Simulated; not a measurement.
Values are calculated unless marked as measured or tabulated.
Species: No LXXIX. Configuration: [Ar] 3d6. Code: a radial shooting solver on a logarithmic mesh with Libxc functionals. Model: scalar-relativistic Kohn-Sham, r2SCAN, spin-polarised, spherical densities, finite nucleus; open shells are filled with parallel spins first (spin-orbit coupling, left out, can overturn this in heavy ions); meta-GGA in the generalised Kohn-Sham scheme; Fermi nuclear charge, rms radius 5.9 fm (estimated from 0.836 A^(1/3) + 0.57 fm).

Normalised radial functions P(r) = r R(r), r in bohr:

```
   r/bohr * 2p down, o 3s down (the largest magnitude, 4.47, reaches the edge; | marks zero, & curves that meet)
0.0008839                             *    o
 0.001115                             *    o
 0.001406                             |*    o
 0.001773                             |*    o
 0.002236                             |*     o
  0.00282                             | *    o
 0.003556                             | *     o
 0.004485                             |   *   o
 0.005656                             |    * o
 0.007132                             |     o*
 0.008995                             |   o    *
  0.01134                             | o         *
  0.01431                           o |               *
  0.01804                       o     |                  *
  0.02275                    o        |                      *
  0.02869                  o          |                         *
  0.03618                  o          |                          *
  0.04563                      o      |                         *
  0.05755                             o                     *
  0.07258                             |        o      *
  0.09153                             |         *      o
   0.1154                             |    *              o
   0.1456                             | *              o
   0.1836                             *         o
   0.2315                             *    o
    0.292                             *o
   0.3682                             &
   0.4643                             &
   0.5856                             &
   0.7385                             &
```

2p down: eigenvalue -29466 eV, 0 radial nodes, <r> = 0.0466 bohr, 90 % of the charge inside 0.0764 bohr. 3s down: eigenvalue -13279.7 eV, 2 radial nodes at r = 0.0128, 0.0573 bohr, <r> = 0.122 bohr, 90 % of the charge inside 0.179 bohr.

Run time: the calculation behind this took 0.14 s (wall time) on one thread (processor not recorded).
